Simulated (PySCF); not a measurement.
C6H17Si2Te, charge +1, singlet, geometry from GFN2-xTB (a state made from the parent by changing its charge) (all electrons, no relativity); PySCF with PBE/STO-3G.

PySCF was given this input:
```python
from pyscf import gto, scf, dft

mol = gto.M(
    atom='''
C    -1.232530   -1.432811    0.241723
Si   -2.277983   -0.076511   -0.501244
C    -3.714511    0.592741    0.525165
C    -2.144431    0.344046   -2.339538
Te   -0.058015    0.308147    0.939835
Si    2.102075   -0.212116   -0.486476
C     3.210141    1.282870   -0.107015
C     2.725709   -1.861851    0.230392
C     1.610297   -0.336530   -2.326029
H    -1.633646   -1.996525    1.070850
H    -0.668588   -2.070003   -0.422246
H    -4.639975    0.084083    0.267881
H    -3.866426    1.655126    0.348116
H    -3.541926    0.450880    1.589691
H    -3.054351    0.045548   -2.852527
H    -1.313601   -0.165777   -2.817970
H    -2.021262    1.413293   -2.492851
H     3.369887    1.397752    0.961706
H     4.184078    1.165701   -0.571943
H     2.780270    2.209065   -0.478906
H     2.928683   -1.775318    1.295007
H     3.646981   -2.170658   -0.254791
H     2.004084   -2.663924    0.097218
H     0.938640   -1.168924   -2.516961
H     1.141138    0.575788   -2.683774
H     2.497449   -0.499757   -2.930014
''',
    basis='sto-3g',
    charge=1,
    spin=0,
    verbose=5,
)

mf = dft.RKS(mol)
mf.xc = 'pbe'
mf.kernel()
mf.analyze()
```

Q: Write the output that PySCF gives for this input, abridged.

A: 
```
PySCF version 2.14.0

[INPUT] verbose = 5
[INPUT] max_memory = 4000
[INPUT] num. atoms = 26
[INPUT] num. electrons = 132
[INPUT] charge = 1
[INPUT] spin (= nelec alpha-beta = 2S) = 0
[INPUT] symmetry False subgroup None
[INPUT] Mole.unit = angstrom
[INPUT] Symbol           X                Y                Z      unit          X                Y                Z       unit  Magmom
[...]
[INPUT] ---------------- BASIS SET ----------------
[INPUT] l, kappa, [nprim/nctr], expnt,             c_1 c_2 ...
[INPUT] H
[...]
                                0.62391373        0.53532814
                                0.1688554         0.44463454
[INPUT] C
[...]
                                13.045096         0.53532814
                                3.5305122         0.44463454
[...]
                                0.6834831         0.39951283
                                0.2222899         0.70011547
[...]
                                0.6834831         0.60768372
                                0.2222899         0.39195739
[INPUT] Si
[...]
                                74.28083305       0.5353281423
                                20.10329229       0.4446345422
[...]
                                5.389706871       0.3995128261
                                1.752899952       0.7001154689
[...]
                                0.4125648801      0.2255954336
                                0.1614750979      0.900398426
[...]
                                5.389706871       0.6076837186
                                1.752899952       0.3919573931
[...]
                                0.4125648801      0.5951670053
                                0.1614750979      0.462001012
[INPUT] Te
[...]
                                1058.309972       0.5353281423
                                286.4199797       0.4446345422
[...]
                                119.1530471       0.3995128261
                                38.752269         0.7001154689
[...]
                                20.1276997        0.2175436044
                                7.765892279       0.9166769611
[...]
                                2.612043655       0.0576109534
                                1.149828048       1.115578745
[...]
                                0.3775912653      -0.1972567438
                                0.166788702       1.375495512
[...]
                                119.1530471       0.6076837186
                                38.752269         0.3919573931
[...]
                                20.1276997        0.5777664691
                                7.765892279       0.4846460366
[...]
                                2.612043655       0.5852047641
                                1.149828048       0.543944204
[...]
                                0.3775912653      0.629032369
                                0.166788702       0.6662832743
[...]
                                20.1276997        0.6555473627
                                7.765892279       0.286573259
[...]
                                2.612043655       0.6686785577
                                1.149828048       0.3052468245

nuclear repulsion = 1200.87275685192
number of shells = 56
number of NR pGTOs = 276
number of NR cGTOs = 92
basis = sto-3g
ecp = {}

******** <class 'pyscf.dft.rks.RKS'> ********
method = RKS
initial guess = minao
damping factor = 0
level_shift factor = 0
DIIS = <class 'pyscf.scf.diis.CDIIS'>
diis_start_cycle = 1
diis_space = 8
diis_damp = 0
SCF conv_tol = 1e-09
SCF conv_tol_grad = None
SCF max_cycles = 50
direct_scf = True
direct_scf_tol = 1e-13
XC library pyscf.dft.libxc version 7.1.2
    S. Lehtola, C. Steigemann, M. J. T. Oliveira, and M. A. L. Marques,  SoftwareX 7, 1–5 (2018)
XC functionals = pbe
    J. P. Perdew, K. Burke, and M. Ernzerhof,  Phys. Rev. Lett. 77, 3865 (1996)
    J. P. Perdew, K. Burke, and M. Ernzerhof,  Phys. Rev. Lett. 78, 1396 (1997)
[...]
converged SCF energy = -7356.24163213716
Total Energy =                       -7356.241632137158376
[...]
1 Si 2py        -0.00101   0.00197
1 Si 2pz         0.00060   0.00168
1 Si 3px        -0.02321   0.05560
1 Si 3py         0.02260  -0.04111
1 Si 3pz        -0.01610  -0.02809
2 C 1s           0.00025  -0.00097
2 C 2s          -0.01027   0.03885
2 C 2px          0.00120   0.02511
2 C 2py         -0.00801   0.00022
2 C 2pz          0.01805  -0.01535
3 C 1s          -0.00230   0.00507
3 C 2s           0.10145  -0.22120
3 C 2px          0.05613  -0.11616
3 C 2py         -0.02830   0.07445
3 C 2pz         -0.07868   0.13527
4 Te 1s          0.00000  -0.00000
4 Te 2s         -0.00001   0.00000
4 Te 3s          0.00003  -0.00001
4 Te 4s          0.00003   0.00003
4 Te 5s          0.00098  -0.00164
4 Te 2px         0.00000  -0.00000
4 Te 2py         0.00000   0.00000
4 Te 2pz        -0.00000   0.00000
4 Te 3px        -0.00005  -0.00003
4 Te 3py        -0.00011  -0.00007
4 Te 3pz        -0.00002  -0.00004
4 Te 4px         0.00010   0.00008
4 Te 4py         0.00027   0.00017
4 Te 4pz         0.00003   0.00011
4 Te 5px        -0.00343  -0.00035
4 Te 5py        -0.00797  -0.00536
4 Te 5pz        -0.00172  -0.00338
4 Te 3dxy        0.00000   0.00002
4 Te 3dyz        0.00000  -0.00003
4 Te 3dz^2      -0.00000   0.00000
4 Te 3dxz       -0.00001   0.00000
4 Te 3dx2-y2    -0.00000   0.00002
4 Te 4dxy       -0.00013  -0.00045
4 Te 4dyz       -0.00002   0.00054
4 Te 4dz^2       0.00009  -0.00004
4 Te 4dxz        0.00015  -0.00010
4 Te 4dx2-y2     0.00003  -0.00042
5 Si 1s         -0.00002   0.00001
5 Si 2s          0.00023  -0.00013
5 Si 3s         -0.00969   0.00792
5 Si 2px        -0.00001  -0.00012
5 Si 2py         0.00212  -0.00079
5 Si 2pz        -0.00083   0.00081
5 Si 3px        -0.00139  -0.00770
5 Si 3py        -0.06521   0.00706
5 Si 3pz         0.02473  -0.03147
6 C 1s           0.00833   0.00648
6 C 2s          -0.36705  -0.28449
6 C 2px         -0.18067  -0.10161
6 C 2py         -0.17178  -0.13903
6 C 2pz         -0.06839  -0.02294
7 C 1s          -0.00856  -0.00048
7 C 2s           0.37744   0.02022
7 C 2px          0.11182  -0.01973
7 C 2py         -0.22108  -0.00967
7 C 2pz          0.10153  -0.00082
8 C 1s           0.00400  -0.00986
8 C 2s          -0.17619   0.43322
8 C 2px          0.02610  -0.06874
8 C 2py          0.04429  -0.06799
8 C 2pz          0.11310  -0.26568
9 H 1s           0.01146  -0.02185
10 H 1s          0.03571   0.10132
11 H 1s          0.00604  -0.00344
12 H 1s          0.01390  -0.01785
13 H 1s         -0.01057  -0.00930
14 H 1s         -0.04637   0.09246
15 H 1s         -0.13894   0.28938
16 H 1s         -0.04096   0.07383
17 H 1s          0.28201   0.18564
18 H 1s          0.28336   0.20084
19 H 1s          0.22434   0.20333
20 H 1s         -0.27892  -0.00738
21 H 1s         -0.28735   0.00290
22 H 1s         -0.25214  -0.02660
23 H 1s          0.15439  -0.35026
24 H 1s          0.10083  -0.27798
25 H 1s          0.12685  -0.29799
 ** Mulliken pop on meta-lowdin orthogonal AOs  **
 ** Mulliken pop  **
 ** Mulliken atomic charges  **
charge of    0C =     -0.27169
charge of    1Si =      0.66884
charge of    2C =     -0.27191
charge of    3C =     -0.27417
charge of    4Te =      0.11345
charge of    5Si =      0.62055
charge of    6C =     -0.28631
charge of    7C =     -0.28547
charge of    8C =     -0.28952
charge of    9H =      0.08992
charge of   10H =      0.07971
charge of   11H =      0.08494
charge of   12H =      0.08243
charge of   13H =      0.08057
charge of   14H =      0.08693
charge of   15H =      0.07544
charge of   16H =      0.08206
charge of   17H =      0.06927
charge of   18H =      0.07390
charge of   19H =      0.06633
charge of   20H =      0.07003
charge of   21H =      0.07544
charge of   22H =      0.06182
charge of   23H =      0.05736
charge of   24H =      0.06277
charge of   25H =      0.07730

WARN: System has nonzero charge 1; the dipole moment is origin-dependent.
Location of origin: [0. 0. 0.]

Dipole moment(X, Y, Z, Debye): -2.50853, -1.11541, -2.95678
```
